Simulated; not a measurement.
Reaction (ligand exchange at the Si–C bond): `CC([SiH3])=S` + `NC(=O)S` → `O=C(S)N[SiH3]` + `CC=S`

Calculated with an electronic-structure code (gas phase, PBE0-D4/def2-TZVP geometries, no zero-point term in ΔE). CBS: MP2 limit from def2 TZ/QZ plus the TZ coupled-cluster correction, frozen cores. Functionals use def2-TZVPP. B3LYP here is the variant with VWN-RPA as its local correlation; programs differ in this. One conformer a species, not always the lowest.

```
             level  ΔE (kcal/mol)  difference from CCSD(T)/CBS
           PBE0-D4          -12.8                          1.8
            B2PLYP          -14.8                         -0.2
               PBE          -11.9                          2.7
            r2SCAN          -13.5                          1.1
             B3LYP          -14.4                          0.2
SCS-MP2/def2-TZVPP          -15.5                         -0.9
   CCSD/def2-TZVPP          -15.5                         -0.9
    MP2/def2-QZVPP          -14.7                         -0.1
SCS-MP2/def2-QZVPP          -15.3                         -0.7
      HF/CBS(def2)          -17.7                         -3.1
       CCSD(T)/CBS          -14.6                            0
```

Largest T1 diagnostic among the species: 0.016.

In def2-TZVPP, CCSD(T) changes the Hartree–Fock value by +2.5 kcal/mol (the triples alone add +0.5 kcal/mol) and MP2 changes it by +2.6 kcal/mol. From PBE to PBE0 (25 % exact exchange), in def2-TZVPP and without D4, ΔE moves by −1.1 kcal/mol.

CCSD(T)/CBS has its own doubt, a few kJ/mol and more with outer-core shells, so smaller differences from it don't rank the levels.

Wall times of runs on species here (7 to 10 atoms): PBE0-D4/def2-TZVPP single point (4 runs), 1 to 7 s each; MP2/def2-QZVPP single point (4 runs), 7 to 39 s each; PBE0-D4/def2-TZVP relaxation (4 runs), 6 to 41 s each; PBE0-D4/def2-TZVP vibrational analysis (3 runs), 28 s to 3.8 min each; CCSD(T)/def2-TZVPP single point (4 runs), 10 s to 2.2 min each. They ran on 2 to 4 threads of various Arm Neoverse and Intel Xeon processors. The hosts were shared, so the times are rough. The program was a development build.
